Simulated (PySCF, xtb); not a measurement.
C2H12N2Si2, SMILES C[SiH2]CN[SiH2]N.

xtb with GFN2-xTB at its own geometry gives an orbital gap of 4.86 eV and a dipole moment of 1.46 D.

The structure is a stationary point at PBE0-D3(BJ)/def2-SVP. The structure was generated by enumeration, and PubChem lists no compound with its InChIKey, so it may never have been made. The values are those of a single conformer.

Question: What does ωB97X/def2-TZVP (PySCF) give? (The exact figures need the calculation; the answer reports its results.)

Answer: gap 11.40 eV (levels -8.82 and 2.58 eV), dipole 0.40 D.
